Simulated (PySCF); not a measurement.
PySCF input file for CHS, SMILES [C]S (connectivity only; charge and spin as stated), neutral, multiplicity 2, PBE/def2-TZVPD. Geometry: B3LYP-D3(BJ)/def2-TZVPD.

```python
import numpy as np
from pyscf import gto, scf, dft, lo
from pyscf.data import radii
from pyscf.prop.polarizability import uks as pol

mol = gto.M(
    atom='''
    S    -0.09599268   -0.40702046    0.00000000
    C     0.05493515    1.22767055    0.00000000
    H     1.20627191   -0.85369588    0.00000000
    ''',
    basis='def2-TZVPD',
    charge=0,
    spin=1,
    max_memory=1600,
    verbose=4,
)
mf = dft.UKS(mol, xc='pbe').density_fit(auxbasis='def2-universal-jkfit')
mf.grids.level = 3
mf.conv_tol = 1e-10
mf.max_cycle = 100
mf.kernel()
fine, coarse = mf.grids, dft.Grids(mol).set(level=1).build(with_non0tab=True)
for _ in range(3):  # follow internal instabilities
    mf.grids = coarse
    mo, _, stable, _ = mf.stability(return_status=True, nroots=4)
    mf.grids = fine
    if stable:
        break
    mf.kernel(mf.make_rdm1(mo, mf.mo_occ))
mf.analyze()

dm = mf.make_rdm1()
dma, dmb = (dm[0], dm[1]) if dm.ndim == 3 else (dm / 2, dm / 2)
S, Zs, sl = mol.intor('int1e_ovlp'), mol.atom_charges(), mol.aoslice_by_atom()[:, 2:]
def atom_sum(d, blocks=sl):
    return np.array([d[p0:p1].sum() for p0, p1 in blocks])
pop = {'Mulliken': (atom_sum(np.diag(dma @ S)), atom_sum(np.diag(dmb @ S)))}
for name, c in (('lowdin', lo.orth_ao(mol, 'lowdin', pre_orth_ao=None)), ('meta_lowdin', lo.orth_ao(mol, 'meta_lowdin'))):
    c = S @ c
    pop[name] = (atom_sum(np.diag(c.T @ dma @ c)), atom_sum(np.diag(c.T @ dmb @ c)))

for name, (a, b) in pop.items():
    print(name, 'charges', (Zs - a - b).round(4), 'spin', (a - b).round(4))
PS, RS = (dma + dmb) @ S, (dma - dmb) @ S
mayer = np.array([[(PS[a:b, c:d] * PS[c:d, a:b].T + RS[a:b, c:d] * RS[c:d, a:b].T).sum() for c, d in sl] for a, b in sl])
c = S @ lo.orth_ao(mol, 'lowdin', pre_orth_ao=None)
wa, wb = c.T @ dma @ c, c.T @ dmb @ c
wiberg = np.array([[2 * (wa[a:b, e:f]**2 + wb[a:b, e:f]**2).sum() for e, f in sl] for a, b in sl])
for i in range(mol.natm):
    for j in range(i):
        if max(mayer[i, j], wiberg[i, j]) > 0.1:
            print(f'bond order {mol.atom_symbol(j)}{j + 1}-{mol.atom_symbol(i)}{i + 1}: Mayer {mayer[i, j]:.3f}, Wiberg (Lowdin) {wiberg[i, j]:.3f}')
# multipoles about the centre of nuclear charge
Zn = np.array([gto.charge(mol.atom_pure_symbol(i)) for i in range(mol.natm)])
O = Zn @ mol.atom_coords() / Zn.sum()
R = mol.atom_coords() - O
with mol.with_common_orig(O):
    r, rr = mol.intor('int1e_r'), mol.intor('int1e_rr').reshape(3, 3, mol.nao, mol.nao)
dip = (Zs @ R - np.einsum('xij,ij->x', r, dma + dmb)) * 2.541746473
q2 = np.einsum('a,ax,ay->xy', Zs, R, R) - np.einsum('xyij,ij->xy', rr, dma + dmb)
quad = (1.5 * q2 - 0.5 * np.trace(q2) * np.eye(3)) * 1.3450342
print('dipole / D', dip.round(4), 'traceless quadrupole (Buckingham) / D A', quad.round(4))
# charges fitted to the electrostatic potential on shells of 1.4 to 2.0 van der Waals radii
rv = radii.VDW[Zn]
leb = dft.LebedevGrid.MakeAngularGrid(50)[:, :3]
pts = np.vstack([p for s in (1.4, 1.6, 1.8, 2.0) for i in range(mol.natm) for p in [mol.atom_coord(i) + s * rv[i] * leb]
                 for p in [p[(np.linalg.norm(p[:, None] - mol.atom_coords(), axis=2) >= s * rv - 1e-6).all(1)]]])
A = 1 / np.linalg.norm(pts[:, None] - mol.atom_coords(), axis=2)
V = A @ Zs - np.hstack([np.einsum('gij,ij->g', mol.intor('int1e_grids', grids=p), dma + dmb) for p in np.array_split(pts, 40)])
n = mol.natm
esp = np.linalg.solve(np.block([[A.T @ A, np.ones((n, 1))], [np.ones((1, n)), np.zeros((1, 1))]]), np.r_[A.T @ V, mol.charge])[:n]
print('ESP charges', esp.round(4))
p = pol.Polarizability(mf)
p.max_cycle_cphf = 60
try:
    alpha = p.polarizability()
except RuntimeError as err:
    print('polarisability failed:', err)
```

Program output:

```
PySCF version 2.14.0

[INPUT] verbose = 4
[INPUT] num. atoms = 3
[INPUT] num. electrons = 23
[INPUT] charge = 0
[INPUT] spin (= nelec alpha-beta = 2S) = 1
[INPUT] symmetry False subgroup None
[INPUT] Mole.unit = angstrom
[INPUT] Symbol           X                Y                Z      unit          X                Y                Z       unit  Magmom
[INPUT]  1 S     -0.095992680000  -0.407020460000   0.000000000000 AA   -0.181399875163  -0.769157196494   0.000000000000 Bohr   0.0
[INPUT]  2 C      0.054935150000   1.227670550000   0.000000000000 AA    0.103812388112   2.319961110694   0.000000000000 Bohr   0.0
[INPUT]  3 H      1.206271910000  -0.853695880000   0.000000000000 AA    2.279523541656  -1.613251406870   0.000000000000 Bohr   0.0

nuclear repulsion = 38.4299846858803
number of shells = 34
number of NR pGTOs = 135
number of NR cGTOs = 92
basis = def2-TZVPD
ecp = {}


[settings echo left out]
init E= -436.65503171976
  alpha nocc = 12  HOMO = -0.183595297544144  LUMO = -0.13850982631816
  beta  nocc = 11  HOMO = -0.29707571021483  LUMO = -0.183595297544141

WARN: HOMO -0.183595297544144 >= LUMO -0.183595297544141

cycle= 1 E= -436.536606918339  delta_E= 0.118  |g|= 0.143  |ddm|= 1.01
  alpha nocc = 12  HOMO = -0.166780277243156  LUMO = -0.0939967086860353
  beta  nocc = 11  HOMO = -0.2132896036013  LUMO = -0.114165601749928
  HOMO = -0.166780277243  LUMO = -0.11416560175  gap/eV = 1.43172
cycle= 2 E= -436.477096791394  delta_E= 0.0595  |g|= 0.321  |ddm|= 0.401
  alpha nocc = 12  HOMO = -0.202173435082702  LUMO = -0.125429073582826
  beta  nocc = 11  HOMO = -0.25697719951404  LUMO = -0.141376872832996
  HOMO = -0.202173435083  LUMO = -0.141376872833  gap/eV = 1.65436
cycle= 3 E= -436.548131240238  delta_E= -0.071  |g|= 0.0663  |ddm|= 0.304
  alpha nocc = 12  HOMO = -0.201984913225573  LUMO = -0.125515894074762
  beta  nocc = 11  HOMO = -0.258494054511086  LUMO = -0.137092048886089
  HOMO = -0.201984913226  LUMO = -0.137092048886  gap/eV = 1.76582
cycle= 4 E= -436.550340710394  delta_E= -0.00221  |g|= 0.0246  |ddm|= 0.0627
  alpha nocc = 12  HOMO = -0.200471555756682  LUMO = -0.122496112127189
  beta  nocc = 11  HOMO = -0.256101239279889  LUMO = -0.133754371580033
  HOMO = -0.200471555757  LUMO = -0.13375437158  gap/eV = 1.81547
cycle= 5 E= -436.55069034757  delta_E= -0.00035  |g|= 0.00491  |ddm|= 0.0259
  alpha nocc = 12  HOMO = -0.201005392607172  LUMO = -0.122261468436812
  beta  nocc = 11  HOMO = -0.255633597825533  LUMO = -0.132923771569019
  HOMO = -0.201005392607  LUMO = -0.132923771569  gap/eV = 1.85260
cycle= 6 E= -436.550705401954  delta_E= -1.51e-05  |g|= 0.00155  |ddm|= 0.00574
  alpha nocc = 12  HOMO = -0.201211352415605  LUMO = -0.122319004569317
  beta  nocc = 11  HOMO = -0.255763506850677  LUMO = -0.132961927589095
  HOMO = -0.201211352416  LUMO = -0.132961927589  gap/eV = 1.85716
cycle= 7 E= -436.550707073244  delta_E= -1.67e-06  |g|= 0.000442  |ddm|= 0.00162
  alpha nocc = 12  HOMO = -0.201158743357745  LUMO = -0.122190531624861
  beta  nocc = 11  HOMO = -0.255714129774688  LUMO = -0.132856197898589
  HOMO = -0.201158743358  LUMO = -0.132856197899  gap/eV = 1.85861
cycle= 8 E= -436.550707314813  delta_E= -2.42e-07  |g|= 0.000146  |ddm|= 0.000754
  alpha nocc = 12  HOMO = -0.201183312390217  LUMO = -0.12216321407082
  beta  nocc = 11  HOMO = -0.255706659773253  LUMO = -0.132865834935326
  HOMO = -0.20118331239  LUMO = -0.132865834935  gap/eV = 1.85901
cycle= 9 E= -436.550707353374  delta_E= -3.86e-08  |g|= 4.3e-05  |ddm|= 0.000374
  alpha nocc = 12  HOMO = -0.201181615229409  LUMO = -0.122154559923321
  beta  nocc = 11  HOMO = -0.255707999821102  LUMO = -0.132863267670373
  HOMO = -0.201181615229  LUMO = -0.13286326767  gap/eV = 1.85904
cycle= 10 E= -436.550707355774  delta_E= -2.4e-09  |g|= 1.59e-05  |ddm|= 9.85e-05
  alpha nocc = 12  HOMO = -0.201180155941049  LUMO = -0.122151562954929
  beta  nocc = 11  HOMO = -0.25570516520758  LUMO = -0.132861793428901
  HOMO = -0.201180155941  LUMO = -0.132861793429  gap/eV = 1.85904
cycle= 11 E= -436.550707355979  delta_E= -2.05e-10  |g|= 2.79e-06  |ddm|= 2.36e-05
  alpha nocc = 12  HOMO = -0.201180816120441  LUMO = -0.122152300248526
  beta  nocc = 11  HOMO = -0.255705872847571  LUMO = -0.132862572958379
  HOMO = -0.20118081612  LUMO = -0.132862572958  gap/eV = 1.85903
cycle= 12 E= -436.550707355985  delta_E= -6.59e-12  |g|= 1.03e-06  |ddm|= 4.45e-06
  alpha nocc = 12  HOMO = -0.201180827904754  LUMO = -0.122152211143625
  beta  nocc = 11  HOMO = -0.255705840900774  LUMO = -0.132862510295429
  HOMO = -0.201180827905  LUMO = -0.132862510295  gap/eV = 1.85904
Extra cycle  E= -436.550707355982  delta_E= 3.07e-12  |g|= 2.63e-06  |ddm|= 2.73e-06
converged SCF energy = -436.550707355982  <S^2> = 0.75602643  2S+1 = 2.0060174
tot grids = 13968
uhf_internal: lowest eigs of H = [0.10675406 0.13440967 0.2172161  0.23901936]
<class 'pyscf.df.df_jk.DFUKS'> wavefunction is stable in the internal stability analysis
**** SCF Summaries ****
[...]
spin_pop of  0 S 2px      -0.00000
spin_pop of  0 S 2py      -0.00000
spin_pop of  0 S 2pz      -0.00001
spin_pop of  0 S 3px      -0.03404
spin_pop of  0 S 3py       0.00487
spin_pop of  0 S 3pz      -0.03783
spin_pop of  0 S 4px       0.00029
spin_pop of  0 S 4py       0.00010
spin_pop of  0 S 4pz       0.00003
spin_pop of  0 S 5px       0.00005
spin_pop of  0 S 5py       0.00005
spin_pop of  0 S 5pz      -0.00000
spin_pop of  0 S 6px       0.00004
spin_pop of  0 S 6py      -0.00005
spin_pop of  0 S 6pz       0.00000
spin_pop of  0 S 7px       0.00001
spin_pop of  0 S 7py      -0.00000
spin_pop of  0 S 7pz      -0.00000
spin_pop of  0 S 3dxy      0.02234
spin_pop of  0 S 3dyz      0.00021
spin_pop of  0 S 3dz^2     0.00099
spin_pop of  0 S 3dxz     -0.00016
spin_pop of  0 S 3dx2-y2   -0.00048
spin_pop of  0 S 4dxy      0.00005
spin_pop of  0 S 4dyz     -0.00000
spin_pop of  0 S 4dz^2     0.00001
spin_pop of  0 S 4dxz     -0.00000
spin_pop of  0 S 4dx2-y2    0.00006
spin_pop of  0 S 5dxy      0.00108
spin_pop of  0 S 5dyz      0.00000
spin_pop of  0 S 5dz^2     0.00007
spin_pop of  0 S 5dxz      0.00000
spin_pop of  0 S 5dx2-y2    0.00008
spin_pop of  0 S 4f-3     -0.00002
spin_pop of  0 S 4f-2     -0.00000
spin_pop of  0 S 4f-1      0.00008
spin_pop of  0 S 4f+0      0.00003
spin_pop of  0 S 4f+1      0.00008
spin_pop of  0 S 4f+2      0.00001
spin_pop of  0 S 4f+3      0.00002
spin_pop of  1 C 1s       -0.00001
spin_pop of  1 C 2s        0.01903
spin_pop of  1 C 3s       -0.00087
spin_pop of  1 C 4s       -0.00005
spin_pop of  1 C 5s       -0.00000
spin_pop of  1 C 6s        0.00000
spin_pop of  1 C 2px       0.81866
spin_pop of  1 C 2py      -0.00019
spin_pop of  1 C 2pz       0.03738
spin_pop of  1 C 3px       0.00353
spin_pop of  1 C 3py      -0.00026
spin_pop of  1 C 3pz      -0.00003
spin_pop of  1 C 4px       0.00010
spin_pop of  1 C 4py      -0.00000
spin_pop of  1 C 4pz       0.00001
spin_pop of  1 C 3dxy      0.00456
spin_pop of  1 C 3dyz      0.00037
spin_pop of  1 C 3dz^2    -0.00005
spin_pop of  1 C 3dxz      0.00000
spin_pop of  1 C 3dx2-y2    0.00055
spin_pop of  1 C 4dxy      0.00009
spin_pop of  1 C 4dyz      0.00000
spin_pop of  1 C 4dz^2    -0.00000
spin_pop of  1 C 4dxz     -0.00000
spin_pop of  1 C 4dx2-y2    0.00012
spin_pop of  1 C 5dxy      0.00090
spin_pop of  1 C 5dyz      0.00002
spin_pop of  1 C 5dz^2    -0.00000
spin_pop of  1 C 5dxz      0.00000
spin_pop of  1 C 5dx2-y2    0.00000
spin_pop of  1 C 4f-3     -0.00023
spin_pop of  1 C 4f-2     -0.00000
spin_pop of  1 C 4f-1      0.00006
spin_pop of  1 C 4f+0      0.00005
spin_pop of  1 C 4f+1      0.00006
spin_pop of  1 C 4f+2     -0.00008
spin_pop of  1 C 4f+3      0.00025
spin_pop of  2 H 1s        0.13442
spin_pop of  2 H 2s        0.00015
spin_pop of  2 H 3s        0.00077
spin_pop of  2 H 2px       0.00025
spin_pop of  2 H 2py       0.00132
spin_pop of  2 H 2pz       0.00001
spin_pop of  2 H 3px       0.00128
spin_pop of  2 H 3py       0.00085
spin_pop of  2 H 3pz      -0.00000
 ** Mulliken Spin Density (per atom)  **
spin density of  0 S =     -0.02303
spin density of  1 C =      0.88398
spin density of  2 H =      0.13905
 ** Mulliken pop alpha/beta on meta-lowdin orthogonal AOs **
 ** Mulliken pop       alpha | beta **
pop of  0 S 1s        0.99999 | 0.99999
pop of  0 S 2s        0.99980 | 0.99980
pop of  0 S 3s        0.84011 | 0.82198
pop of  0 S 4s        0.00569 | 0.00460
pop of  0 S 5s        0.00084 | 0.00097
pop of  0 S 6s        0.00030 | 0.00038
pop of  0 S 2px       0.99991 | 0.99992
pop of  0 S 2py       0.99991 | 0.99991
pop of  0 S 2pz       0.99992 | 0.99992
pop of  0 S 3px       0.63580 | 0.66985
pop of  0 S 3py       0.57834 | 0.57347
pop of  0 S 3pz       0.74308 | 0.78092
pop of  0 S 4px       0.00390 | 0.00361
pop of  0 S 4py       0.00650 | 0.00640
pop of  0 S 4pz       0.00053 | 0.00050
pop of  0 S 5px       0.00011 | 0.00006
pop of  0 S 5py       0.00075 | 0.00070
pop of  0 S 5pz       0.00003 | 0.00003
pop of  0 S 6px       0.00007 | 0.00002
pop of  0 S 6py       0.00006 | 0.00010
pop of  0 S 6pz       0.00002 | 0.00002
pop of  0 S 7px       0.00004 | 0.00003
pop of  0 S 7py       0.00001 | 0.00002
pop of  0 S 7pz       0.00001 | 0.00001
pop of  0 S 3dxy      0.02412 | 0.00178
pop of  0 S 3dyz      0.00215 | 0.00195
pop of  0 S 3dz^2     0.00426 | 0.00326
pop of  0 S 3dxz      0.00083 | 0.00099
pop of  0 S 3dx2-y2    0.00477 | 0.00524
pop of  0 S 4dxy      0.00014 | 0.00010
pop of  0 S 4dyz      0.00002 | 0.00003
pop of  0 S 4dz^2     0.00002 | 0.00002
pop of  0 S 4dxz      0.00006 | 0.00007
pop of  0 S 4dx2-y2    0.00046 | 0.00040
pop of  0 S 5dxy      0.00111 | 0.00003
pop of  0 S 5dyz      0.00002 | 0.00001
pop of  0 S 5dz^2     0.00018 | 0.00011
pop of  0 S 5dxz      0.00000 | 0.00000
pop of  0 S 5dx2-y2    0.00033 | 0.00025
pop of  0 S 4f-3      0.00057 | 0.00059
pop of  0 S 4f-2      0.00000 | 0.00001
pop of  0 S 4f-1      0.00028 | 0.00020
pop of  0 S 4f+0      0.00016 | 0.00013
pop of  0 S 4f+1      0.00025 | 0.00018
pop of  0 S 4f+2      0.00004 | 0.00003
pop of  0 S 4f+3      0.00003 | 0.00001
pop of  1 C 1s        0.99993 | 0.99994
pop of  1 C 2s        0.89295 | 0.87392
pop of  1 C 3s        0.01065 | 0.01151
pop of  1 C 4s        0.00034 | 0.00039
pop of  1 C 5s        0.00006 | 0.00006
pop of  1 C 6s        0.00014 | 0.00014
pop of  1 C 2px       0.87534 | 0.05669
pop of  1 C 2py       0.56164 | 0.56182
pop of  1 C 2pz       0.25027 | 0.21289
pop of  1 C 3px       0.00458 | 0.00104
pop of  1 C 3py       0.00114 | 0.00139
pop of  1 C 3pz       0.00016 | 0.00019
pop of  1 C 4px       0.00025 | 0.00015
pop of  1 C 4py       0.00058 | 0.00058
pop of  1 C 4pz       0.00003 | 0.00002
pop of  1 C 3dxy      0.00494 | 0.00038
pop of  1 C 3dyz      0.00203 | 0.00166
pop of  1 C 3dz^2     0.00157 | 0.00162
pop of  1 C 3dxz      0.00000 | 0.00000
pop of  1 C 3dx2-y2    0.00472 | 0.00417
pop of  1 C 4dxy      0.00021 | 0.00012
pop of  1 C 4dyz      0.00001 | 0.00000
pop of  1 C 4dz^2     0.00018 | 0.00018
pop of  1 C 4dxz      0.00001 | 0.00001
pop of  1 C 4dx2-y2    0.00030 | 0.00018
pop of  1 C 5dxy      0.00119 | 0.00028
pop of  1 C 5dyz      0.00017 | 0.00015
pop of  1 C 5dz^2     0.00003 | 0.00004
pop of  1 C 5dxz      0.00002 | 0.00002
pop of  1 C 5dx2-y2    0.00003 | 0.00003
pop of  1 C 4f-3      0.00033 | 0.00056
pop of  1 C 4f-2      0.00000 | 0.00000
pop of  1 C 4f-1      0.00025 | 0.00019
pop of  1 C 4f+0      0.00007 | 0.00002
pop of  1 C 4f+1      0.00006 | 0.00000
pop of  1 C 4f+2      0.00005 | 0.00013
pop of  1 C 4f+3      0.00033 | 0.00008
pop of  2 H 1s        0.51595 | 0.38154
pop of  2 H 2s        0.00542 | 0.00527
pop of  2 H 3s        0.00154 | 0.00077
pop of  2 H 2px       0.00172 | 0.00147
pop of  2 H 2py       0.00191 | 0.00059
pop of  2 H 2pz       0.00026 | 0.00024
pop of  2 H 3px       0.00156 | 0.00027
pop of  2 H 3py       0.00153 | 0.00068
pop of  2 H 3pz       0.00004 | 0.00004
In total            12.00000 | 11.00000
 [note: PySCF takes these on meta-Lowdin orbitals]
 ** Mulliken atomic charges   ( Nelec_alpha | Nelec_beta ) **
charge of  0S =      0.26589  (     7.85554      7.87857 )
charge of  1C =     -0.34510  (     3.61454      2.73056 )
charge of  2H =      0.07921  (     0.52992      0.39087 )
Dipole moment(X, Y, Z, Debye):  0.66613, -2.51214,  0.00000
Mulliken charges [-0.0823 -0.0933  0.1756] spin [-0.0064  0.8631  0.1433]
lowdin charges [ 0.6029 -0.4781 -0.1248] spin [0.1705 0.7309 0.0985]
meta_lowdin charges [ 0.2659 -0.3451  0.0792] spin [-0.023  0.884  0.139]
bond order S1-C2: Mayer 1.719, Wiberg (Lowdin) 3.149
bond order S1-H3: Mayer 0.867, Wiberg (Lowdin) 1.214
bond order C2-H3: Mayer 0.083, Wiberg (Lowdin) 0.339
dipole / D [ 0.6661 -2.5121  0.    ] traceless quadrupole (Buckingham) / D A [[ 2.5788 -1.5203 -0.    ]
 [-1.5203 -3.8365  0.    ]
 [-0.      0.      1.2576]]
ESP charges [ 0.1302 -0.2791  0.1488]
Isotropic polarizability 34.8468691135
Polarizability anisotropy 17.6608870332
 [note: in bohr^3; PySCF takes this from the diagonal elements only. The xy element, -2.335, is left out, so the rotation-invariant anisotropy is somewhat larger]
```

Self-consistency was reached.
